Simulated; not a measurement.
`CCOBO` and `CCOCN` differ in one atom or group.

PBE0-D4/def2-TZVP geometries, multiplicity 1. Each molecule was computed in one conformer, which needn't be the lowest.

```json
{"property": "HOMO–LUMO gap (B3LYP/def2-TZVPP) / eV", "`CCOBO`": "8.95"}
{"property": "LUMO energy (ωB97M-V/def2-TZVPP) / eV", "`CCOBO`": "2.54"}
{"property": "HOMO energy (PBE0/def2-TZVPP) / eV", "`CCOBO`": "-8.57"}
{"property": "size of the dipole moment (B3LYP/def2-TZVPP) / D", "`CCOBO`": "1.94"}
{"property": "HOMO energy (ωB97M-V/def2-TZVPP) / eV", "`CCOBO`": "-10.96"}
{"property": "LUMO energy (B3LYP/def2-TZVPP) / eV", "`CCOBO`": "0.62"}
```

**Question.** Give the same properties after the change, and the shifts. (Best estimate.)

**Answer.** Computed: 
```json
{"property": "HOMO–LUMO gap (B3LYP/def2-TZVPP) / eV", "`CCOCN`": "8.05", "shift": "-0.90"}
{"property": "LUMO energy (ωB97M-V/def2-TZVPP) / eV", "`CCOCN`": "2.65", "shift": "0.11"}
{"property": "HOMO energy (PBE0/def2-TZVPP) / eV", "`CCOCN`": "-7.37", "shift": "1.20"}
{"property": "size of the dipole moment (B3LYP/def2-TZVPP) / D", "`CCOCN`": "0.83", "shift": "-1.11"}
{"property": "HOMO energy (ωB97M-V/def2-TZVPP) / eV", "`CCOCN`": "-9.81", "shift": "1.15"}
{"property": "LUMO energy (B3LYP/def2-TZVPP) / eV", "`CCOCN`": "0.89", "shift": "0.27"}
```

With PBE0 the HOMO rises by 1.20 eV and the LUMO rises by 0.35 eV, so the gap narrows by about 0.85 eV. PBE moves the HOMO by 1.25 eV and ωB97M-V by 1.15 eV. Dipoles are sizes alone; their direction can turn.

B3LYP here is the variant with VWN-RPA as its local correlation; programs differ in this.

Positive LUMOs are unbound, so they and the gaps depend on the basis.

Wall times of runs on species here (12 to 14 atoms): PBE0-D4/def2-TZVPP single point (2 runs), 2.4 to 3.2 s each; wB97M-V/def2-TZVPP single point (2 runs), 10 to 12 s each; PBE0-D4/def2-TZVP relaxation (2 runs), 19 s each. They ran on 4 threads of Arm Neoverse V1. The hosts were shared, so the times are rough. The program was a development build.
